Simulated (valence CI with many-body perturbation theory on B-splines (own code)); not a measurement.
Lv¹⁰⁹⁺: one-electron terms

Method: valence CI with perturbative core correlation (CI+MBPT): five valence electrons over a frozen Dirac-Fock core [He], a basis of 11 s, 11 p, 10 d, 8 f, 5 g, 2 h functions for each j, with the one-electron correlation potential Σ1 (screened to all orders), the two-electron term Σ2, the three-electron term Σ3, Breit, model QED; selected single and double excitations, second order for the rest, scaled by the run's own slope (own B-spline code, finite nucleus).

The last digits are not significant, and no measured levels were compared; by estimate large intervals hold to a few tenths of a per cent, small ones and those within an open d or f shell to about a per cent. Among the levels kept, up to 5200 cm⁻¹ of a level comes from second order outside the variational space, and about a tenth of that is noise between levels of different J, which matters for small intervals. The start configuration was taken from a lighter ion of the sequence.

These are the spectroscopic orbitals of the CI (the correlating ones are not listed), shaped by the core and the other valence electrons. h is the expectation value of the core's Dirac-Fock operator, without the valence repulsion; Σ1 is computed up to l = 3 at one energy for each symmetry, that of its lowest orbital but kept below the first core excitation, so for empty shells it is not the orbital's own correlation shift; Breit and QED include the response of the core.

| Orbital | h (hartree) | Σ1 (cm⁻¹) | Breit (cm⁻¹) | QED (cm⁻¹) | ⟨r⟩ (bohr) |
| --- | --- | --- | --- | --- | --- |
| 2s1/2 | -2243.4 | -2849 | 694813 | 1020316 | 0.03673 |
| 3s1/2 | -928.35 | -800 | 180037 | 278667 | 0.09192 |
| 4s1/2 | -495.99 | -317 | 67333 | 109279 | 0.1747 |
| 5s1/2 | -306.46 | -155 | 32476 | 53196 | 0.2847 |
| 6s1/2 | -207.55 | -86.5 | 18032 | 29682 | 0.4219 |
| 7s1/2 | -149.67 | -53.1 | 11018 | 18188 | 0.5864 |
| 2p1/2 | -2236.6 | -12957 | 1481695 | 294930 | 0.02799 |
| 3p1/2 | -926.9 | -3227 | 351423 | 59293 | 0.08357 |
| 4p1/2 | -495.47 | -1241 | 123277 | 22068 | 0.1666 |
| 5p1/2 | -306.22 | -600 | 58775 | 10544 | 0.2768 |
| 6p1/2 | -207.42 | -333 | 32449 | 5833 | 0.4144 |
| 7p1/2 | -149.59 | -204 | 19766 | 3557 | 0.5792 |
| 2p3/2 | -1703.7 | -2280 | 218535 | 193032 | 0.04136 |
| 3p3/2 | -768.4 | -618 | 68575 | 51372 | 0.1036 |
| 4p3/2 | -430.34 | -251 | 48124 | 20719 | 0.1937 |
| 5p3/2 | -273.67 | -125 | 24381 | 10335 | 0.3112 |
| 6p3/2 | -188.95 | -71.5 | 13978 | 5878 | 0.4560 |
| 7p3/2 | -138.14 | -44.5 | 8739 | 3657 | 0.6278 |
| 3d3/2 | -767.27 | -230 | 8330 | 5594 | 0.08636 |
| 4d3/2 | -429.87 | -108 | 4727 | 3722 | 0.1767 |
| 5d3/2 | -273.43 | -57.1 | 2086 | 2171 | 0.2945 |
| 6d3/2 | -188.81 | -33.5 | 1264 | 1328 | 0.4396 |
| 7d3/2 | -138.05 | -21.3 | 816 | 861 | 0.6118 |
| 3d5/2 | -735.79 | -141 | 2139 | 15276 | 0.09191 |
| 4d5/2 | -416.38 | -64.4 | 1242 | 7518 | 0.1836 |
| 5d5/2 | -266.51 | -34.1 | 645 | 4069 | 0.3029 |
| 6d5/2 | -184.81 | -20.0 | 394 | 2415 | 0.4496 |
| 7d5/2 | -135.54 | -12.7 | 256 | 1542 | 0.6233 |
| 4f5/2 | -416.26 | -13.6 | 41.6 | -1366 | 0.1570 |
| 5f5/2 | -266.45 | -8.0 | 35.1 | -611 | 0.2764 |
| 6f5/2 | -184.78 | -5.0 | 17.7 | -324 | 0.4232 |
| 7f5/2 | -135.52 | -3.3 | 12.5 | -192 | 0.5972 |
| 4f7/2 | -410.1 | -11.2 | 12.4 | 1482 | 0.1606 |
| 5f7/2 | -263.27 | -6.5 | 10.6 | 841 | 0.2805 |
| 6f7/2 | -182.93 | -4.0 | 5.5 | 513 | 0.4280 |
| 7f7/2 | -134.36 | -2.6 | 3.9 | 333 | 0.6027 |
| 5g7/2 | -263.26 |  | 0.2 | -487 | 0.2443 |
| 6g7/2 | -182.92 |  | 0.2 | -281 | 0.3918 |
| 7g7/2 | -134.35 |  | 0.1 | -176 | 0.5666 |
| 5g9/2 | -261.41 |  | 0.0 | 388 | 0.2470 |
| 6g9/2 | -181.85 |  | 0.1 | 229 | 0.3948 |
| 7g9/2 | -133.68 |  | 0.0 | 146 | 0.5700 |
| 6h9/2 | -181.85 |  |  |  | 0.3494 |
| 6h11/2 | -181.15 |  |  |  | 0.3516 |

Among the shells of the start configuration 2s2 2p3, Σ1 is largest in size for 2p1/2, where it is 0.0026 % of h.

Lowest root of each symmetry, sizes in configuration state functions:

```csv
J,Parity,Roots,Reference,Variational,Second order,Change by selected CI (cm⁻¹),Change by second order (cm⁻¹)
1/2,even,16,91,31998,215987,-93264,-924
3/2,even,19,135,31995,442292,-93869,-2703
5/2,even,16,130,31997,566285,-81553,-2606
7/2,even,8,86,31988,542533,-98733,-1358
9/2,even,5,51,31994,268165,-99587,-492
1/2,odd,14,87,31999,196281,-75931,-879
3/2,odd,20,134,32000,462633,-108113,-1341
5/2,odd,14,118,31998,583772,-69170,-2955
7/2,odd,9,80,31999,642369,-99115,-1688
9/2,odd,3,40,31997,354577,-99855,-178
11/2,odd,2,18,31993,114029,-100008,-23
```

Run time: the calculation behind this took 72 s of wall time on one thread of Arm Neoverse V1. The host was shared with other jobs.
